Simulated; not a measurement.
Species: Bk2.75+. Configuration: [Xe] 4f14 5d10 5f(up 4.5, down 4.5) 6p6 6s(up 0.75, down 0.5) (fractional occupations, a model configuration).

All-electron calculation, scalar-relativistic Kohn-Sham, LDA (Slater exchange, Perdew-Wang correlation), spin-polarised, spherical densities, finite nucleus; Fermi nuclear charge, rms radius 5.82 fm (estimated from 0.836 A^(1/3) + 0.57 fm). Program: a radial shooting solver on a logarithmic mesh with Libxc functionals.

Energy parts (eV):
part                       energy
total                  -871577.16
kinetic                1047775.92
electron-nucleus      -2225523.72
Hartree                 319877.58
exchange-correlation    -13706.95

Orbitals (lengths in bohr, moments of r in powers of bohr; <r^-3> diverges for s and p1/2):
[
 {"orbital": "1s up", "occ.": "1", "eigenvalue (eV)": "-131987.9", "<r^-3>": "-"},
 {"orbital": "1s down", "occ.": "1", "eigenvalue (eV)": "-131987.9", "<r^-3>": "-"},
 {"orbital": "2s up", "occ.": "1", "eigenvalue (eV)": "-25215.03", "<r^-3>": "-"},
 {"orbital": "2s down", "occ.": "1", "eigenvalue (eV)": "-25215.02", "<r^-3>": "-"},
 {"orbital": "2p up", "occ.": "3", "eigenvalue (eV)": "-20561.18", "<r^-3>": "59650"},
 {"orbital": "2p down", "occ.": "3", "eigenvalue (eV)": "-20561.17", "<r^-3>": "59640"},
 {"orbital": "3s up", "occ.": "1", "eigenvalue (eV)": "-6491.448", "<r^-3>": "-"},
 {"orbital": "3s down", "occ.": "1", "eigenvalue (eV)": "-6491.435", "<r^-3>": "-"},
 {"orbital": "3p up", "occ.": "3", "eigenvalue (eV)": "-5215.290", "<r^-3>": "14770"},
 {"orbital": "3p down", "occ.": "3", "eigenvalue (eV)": "-5215.277", "<r^-3>": "14770"},
 {"orbital": "3d up", "occ.": "5", "eigenvalue (eV)": "-4192.852", "<r^-3>": "1561"},
 {"orbital": "3d down", "occ.": "5", "eigenvalue (eV)": "-4192.839", "<r^-3>": "1561"},
 {"orbital": "4s up", "occ.": "1", "eigenvalue (eV)": "-1720.968", "<r^-3>": "-"},
 {"orbital": "4s down", "occ.": "1", "eigenvalue (eV)": "-1720.949", "<r^-3>": "-"},
 {"orbital": "4p up", "occ.": "3", "eigenvalue (eV)": "-1304.796", "<r^-3>": "3996"},
 {"orbital": "4p down", "occ.": "3", "eigenvalue (eV)": "-1304.775", "<r^-3>": "3996"},
 {"orbital": "4d up", "occ.": "5", "eigenvalue (eV)": "-916.0623", "<r^-3>": "388.9"},
 {"orbital": "4d down", "occ.": "5", "eigenvalue (eV)": "-916.0399", "<r^-3>": "388.9"},
 {"orbital": "4f up", "occ.": "7", "eigenvalue (eV)": "-515.1608", "<r^-3>": "88.89"},
 {"orbital": "4f down", "occ.": "7", "eigenvalue (eV)": "-515.1388", "<r^-3>": "88.89"},
 {"orbital": "5s up", "occ.": "1", "eigenvalue (eV)": "-409.6039", "<r^-3>": "-"},
 {"orbital": "5s down", "occ.": "1", "eigenvalue (eV)": "-409.5639", "<r^-3>": "-"},
 {"orbital": "5p up", "occ.": "3", "eigenvalue (eV)": "-277.0874", "<r^-3>": "1010"},
 {"orbital": "5p down", "occ.": "3", "eigenvalue (eV)": "-277.0376", "<r^-3>": "1010"},
 {"orbital": "5d up", "occ.": "5", "eigenvalue (eV)": "-146.1948", "<r^-3>": "81.56"},
 {"orbital": "5d down", "occ.": "5", "eigenvalue (eV)": "-146.1177", "<r^-3>": "81.61"},
 {"orbital": "5f up", "occ.": "4.5", "eigenvalue (eV)": "-28.1081", "<r^-3>": "9.224"},
 {"orbital": "5f down", "occ.": "4.5", "eigenvalue (eV)": "-27.9815", "<r^-3>": "9.231"},
 {"orbital": "6s up", "occ.": "0.75", "eigenvalue (eV)": "-79.0105", "<r^-3>": "-"},
 {"orbital": "6s down", "occ.": "0.5", "eigenvalue (eV)": "-78.8380", "<r^-3>": "-"},
 {"orbital": "6p up", "occ.": "3", "eigenvalue (eV)": "-47.6522", "<r^-3>": "159.8"},
 {"orbital": "6p down", "occ.": "3", "eigenvalue (eV)": "-47.5134", "<r^-3>": "159.3"}
]

The highest occupied level is 5f down at -27.982 eV. The spin density at the nucleus is 617.0 e/bohr^3 (1s 1.8, 2s 0.5, 3s 0.1, 4s -0.1, 5s -0.4, 6s 615.1).

The calculation behind this took 0.35 s (wall time) on one thread (processor not recorded).
